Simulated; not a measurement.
The xenon ion Xe2+, configuration [Kr] 4d10 5s2 5p3.5 6s0.5 (fractional occupations, a model configuration). All-electron calculation, scalar-relativistic Kohn-Sham, r2SCAN, spin-unpolarised, spherical densities, finite nucleus; meta-GGA in the generalised Kohn-Sham scheme; Fermi nuclear charge, rms radius 4.7859 fm. Program: a radial shooting solver on a logarithmic mesh with Libxc functionals.

X-ray form factor f0, the Fourier transform of the density (f0(0) = 52):

| sin(theta)/lambda (1/angstrom) | f0 (electrons) |
|---|---|
| 0.05 | 51.122 |
| 0.1 | 48.906 |
| 0.15 | 46.072 |
| 0.2 | 43.075 |
| 0.25 | 40.154 |
| 0.3 | 37.437 |
| 0.4 | 32.708 |
| 0.5 | 28.753 |
| 0.6 | 25.438 |
| 0.8 | 20.607 |
| 1 | 17.577 |
| 1.25 | 14.865 |
| 1.5 | 12.468 |
| 2 | 8.531 |

Cost: the calculation behind this took 0.12 s of wall time on one thread (processor not recorded).
